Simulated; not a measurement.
`CB([SiH3])BS` + `CN[SiH3]` → `[SiH3]NBS` + `CB(C)[SiH3]`  (redistribution)

Gas-phase electronic energies from the program, PBE0-D4/def2-TZVP geometries. CBS: MP2 limit from def2 TZ/QZ plus the TZ coupled-cluster correction, frozen cores. DFT in def2-TZVPP. Each species was taken in one conformer, which may not be the lowest.

| level | ΔE (kJ/mol) |
| --- | --- |
| r2SCAN-D4 | -198.8 |
| ωB97X-V | -197.5 |
| ωB97M-V | -204.0 |
| B2PLYP | -202.3 |
| PBE0 | -195.4 |
| MP2/def2-TZVPP | -209.1 |
| MP2/CBS(def2) | -209.3 |
| CCSD/CBS(def2) | -202.3 |

(1) What does CCSD(T)/CBS give? (Best estimate.)

Largest T1 diagnostic among the species: 0.014.

Results:

(1) Computed: -201.7 kJ/mol. The listed levels differ from it by 2.9, 4.2, -2.3, -0.6, 6.3, -7.4, -7.6, -0.6 kJ/mol.

From PBE to PBE0 (25 % exact exchange), in def2-TZVPP and without D4, ΔE moves by −5.6 kJ/mol.

CCSD(T)/CBS has its own doubt, a few kJ/mol and more with outer-core shells, so smaller differences from it don't rank the levels.

Wall-clock times of runs on species here (10 to 13 atoms): PBE0-D4/def2-TZVPP single point (4 runs), 2.2 to 5.5 s each; PBE0-D4/def2-TZVP vibrational analysis (3 runs), 1.8 to 2.9 min each. They ran on 2 to 4 threads of Arm Neoverse V1 or Arm Neoverse V2 (where recorded). Some hosts were shared, and the program was a development build.
